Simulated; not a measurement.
Results of a calculation; reference values are marked as such.
Question: Ionisation of Bk3+, [Rn] 5f8, to Bk4+, [Rn] 5f7, under several functionals. Scalar-relativistic Kohn-Sham, spin-polarised, spherical densities, finite nucleus; open shells are filled with parallel spins first (spin-orbit coupling, left out, can overturn this in heavy ions); a radial shooting solver on a logarithmic mesh with Libxc functionals. The NIST Atomic Spectra Database gives 36.0 eV (semi-empirical). Rank these functionals by the error of their Delta-SCF ionisation energy: revPBE; SCAN; Wu-Cohen GGA; OLYP; RPBE; exchange-only r2SCAN; LDA (Slater exchange, Perdew-Zunger correlation); B86b exchange with PBE correlation; PBEsol.

Answer: From best to worst: SCAN 36.537 eV (+0.537); RPBE 37.116 eV (+1.116); revPBE 37.122 eV (+1.122); B86b exchange with PBE correlation 37.213 eV (+1.213); Wu-Cohen GGA 37.285 eV (+1.285); PBEsol 37.291 eV (+1.291); OLYP 37.389 eV (+1.389); LDA (Slater exchange, Perdew-Zunger correlation) 37.713 eV (+1.713); exchange-only r2SCAN 34.199 eV (-1.801). Open shells are spherical and high-spin; term and fine-structure splittings are not resolved. Spin-orbit splitting is averaged out at the scalar-relativistic level.

Time and hardware: 18 timed runs behind this took 0.28 to 0.34 s of wall time each (median 0.34 s), on one thread (processor not recorded).
